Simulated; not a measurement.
Rf I, 104 electrons, occupied as [Rn] 5f14 6d2 7s2.

All-electron calculation, scalar-relativistic Kohn-Sham, LDA (Slater exchange, Perdew-Wang correlation), spin-polarised, spherical densities, finite nucleus; open shells are filled with parallel spins first (spin-orbit coupling, left out, can overturn this in heavy ions); Fermi nuclear charge, rms radius 5.95 fm (estimated from 0.836 A^(1/3) + 0.57 fm). Program: a radial shooting solver on a logarithmic mesh with Libxc functionals.

Energy parts (hartree):
| part | energy |
|---|---|
| total | -38442.6845 |
| kinetic | 48060.3025 |
| electron-nucleus | -99960.1903 |
| Hartree | 14031.8206 |
| exchange-correlation | -574.6173 |

Orbitals (lengths in bohr, moments of r in powers of bohr; <r^-3> diverges for s and p1/2):
| orbital | occ. | eigenvalue (hartree) | <r^-3> | <r^4> |
|---|---|---|---|---|
| 1s down | 1 | -5789.209 | - | 9.885e-08 |
| 1s up | 1 | -5789.209 | - | 9.885e-08 |
| 2s up | 1 | -1137.676 | - | 0.00001265 |
| 2s down | 1 | -1137.675 | - | 0.00001265 |
| 2p up | 3 | -896.9422 | 81600 | 0.00001338 |
| 2p down | 3 | -896.9414 | 81600 | 0.00001338 |
| 3s up | 1 | -298.1141 | - | 0.0004458 |
| 3s down | 1 | -298.1139 | - | 0.0004457 |
| 3p up | 3 | -233.0619 | 20790 | 0.0005954 |
| 3p down | 3 | -233.0617 | 20790 | 0.0005954 |
| 3d up | 5 | -187.0327 | 2028 | 0.0004699 |
| 3d down | 5 | -187.0322 | 2028 | 0.0004699 |
| 4s up | 1 | -81.19999 | - | 0.008508 |
| 4s down | 1 | -81.19935 | - | 0.008508 |
| 4p up | 3 | -60.06651 | 5826 | 0.01278 |
| 4p down | 3 | -60.06587 | 5826 | 0.01278 |
| 4d up | 5 | -42.53554 | 529.6 | 0.01559 |
| 4d down | 5 | -42.53481 | 529.6 | 0.01559 |
| 4f up | 7 | -25.25801 | 123.3 | 0.01513 |
| 4f down | 7 | -25.25736 | 123.3 | 0.01513 |
| 5s up | 1 | -19.24602 | - | 0.1322 |
| 5s down | 1 | -19.24469 | - | 0.1322 |
| 5p up | 3 | -12.35521 | 1567 | 0.2309 |
| 5p down | 3 | -12.35404 | 1566 | 0.2309 |
| 5d up | 5 | -6.22076 | 121.0 | 0.4320 |
| 5d down | 5 | -6.21939 | 121.0 | 0.4314 |
| 6s up | 1 | -2.84470 | - | 3.059 |
| 6s down | 1 | -2.83427 | - | 3.027 |
| 6p up | 3 | -1.24157 | 239.2 | 8.920 |
| 6p down | 3 | -1.22047 | 242.5 | 8.742 |
| 5f up | 7 | -0.64410 | 16.33 | 2.401 |
| 5f down | 7 | -0.63793 | 16.43 | 2.320 |
| 7s up | 1 | -0.23227 | - | 221.7 |
| 7s down | 1 | -0.20270 | - | 253.0 |
| 6d up | 2 | -0.09729 | 5.848 | 189.3 |
| 6d down | 0 | -0.06699 | 5.632 | 261.2 |

The highest occupied level is 6d up at -2.647 eV. Summed over all electrons, <r^2> = 87.34 bohr^2, which gives a Langevin (diamagnetic) susceptibility term of -69.2 x 10^-6 cm^3/mol. The electron density at the nucleus is 1.941e+07 e/bohr^3 (large components only). The spin density at the nucleus is 1.10 e/bohr^3 (1s -0.08, 2s -0.99, 3s 0.39, 4s 0.29, 5s 0.43, 6s -29.10, 7s 30.17). The density falls to 0.001 e/bohr^3 at r = 4.96 bohr.

Run time: the run behind this needed 0.48 s on one thread (processor not recorded).
